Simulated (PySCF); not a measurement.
Ligand exchange on a metal centre used in film growth or etching (Mo Cl-NH2). Isolated molecules, 0 K electronic values unless said otherwise. One relaxed conformer stands for each flexible species; it need not be the lowest.

The HOMO–LUMO gap from two functionals at the same geometries (TPSS-D3(BJ)/def2-SVP), both in PySCF: PBE-D3(BJ)/def2-TZVP and B3LYP-D3(BJ)/def2-TZVP. B3LYP has the VWN-RPA correlation part, as in Gaussian. 

```csv
species,PBE-D3(BJ)/def2-TZVP (eV),B3LYP-D3(BJ)/def2-TZVP (eV)
0 of 6 Cl replaced by NH2,1.55,2.83
2 of 6 Cl replaced by NH2 ([Mo(Cl)4(NH2)2]),1.45,2.89
4 of 6 Cl replaced by NH2 ([Mo(Cl)2(NH2)4]),1.76,3.19
5 of 6 Cl replaced by NH2,2.01,3.47
```

Over these rows, drawn at random from the members with no instability flagged (it was tested for open shells, ions and some series alone), PBE minus B3LYP-D3(BJ): mean -1.40 eV, from -1.45 eV to -1.28 eV.
